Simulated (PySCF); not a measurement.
Input for PySCF:
```python
from pyscf import gto, scf, mcscf
import numpy

mol = gto.Mole()
mol.atom = '''
    C    -1.28556047   -0.52717301    1.74015914
    N    -0.95133588   -0.43998919    0.33554476
    C    -1.64872009   -1.42302418   -0.46417152
    Si    0.47460736    0.32478950   -0.21018683
    C     2.14667636   -0.55156968   -0.12950046
    F     0.19276305    0.77478795   -1.72472088
    F     0.57359987    1.71424567    0.58690803
    H    -2.36485454   -0.41176717    1.86424792
    H    -0.99096062   -1.49324346    2.16584976
    H    -0.78417107    0.26667173    2.28593001
    H    -1.37667319   -2.44472881   -0.17537432
    H    -1.41014050   -1.27748521   -1.51362129
    H    -2.72612902   -1.30296804   -0.32864020
    H     2.41271338   -0.81418469    0.89058668
    H     2.93523012    0.08658699   -0.51876342
    H     2.14819246   -1.46671146   -0.71502016
'''
mol.basis = 'sto-3g'
mol.verbose = 4
mol.build()

mf = scf.RHF(mol)
mf.kernel()
mc = mcscf.CASSCF(mf, 2, 2)
mc.kernel()
occ = numpy.linalg.eigvalsh(mc.fcisolver.make_rdm1(mc.ci, mc.ncas, mc.nelecas))[::-1]
ss = mc.fcisolver.spin_square(mc.ci, mc.ncas, mc.nelecas)[0]
print('natural occupations', occ.round(4), ' <S^2>', round(ss, 4))
```

### Question
What does this run give for the natural occupations of the active orbitals, SCF-reference HOMO-LUMO gap, SCF-reference HOMO energy, SCF-reference Mulliken (on the basis functions themselves) charges in atom order, nuclear repulsion energy, number of basis functions?

### Answer

The natural occupations of the active orbitals comes out as 1.99, 0.01. The SCF-reference HOMO-LUMO gap comes out as 19.54 eV and the SCF-reference HOMO energy is -7.55 eV. The SCF-reference Mulliken (on the basis functions themselves) charges in atom order comes out as C1 -0.08, N2 -0.51, C3 -0.08, Si4 1.25, C5 -0.40, F6 -0.35, F7 -0.35, H8 0.06, H9 0.05, H10 0.06, H11 0.05, H12 0.06, H13 0.06, H14 0.06, H15 0.06, H16 0.06 and the nuclear repulsion energy is 427.6373 Eh. The number of basis functions comes out as 48.
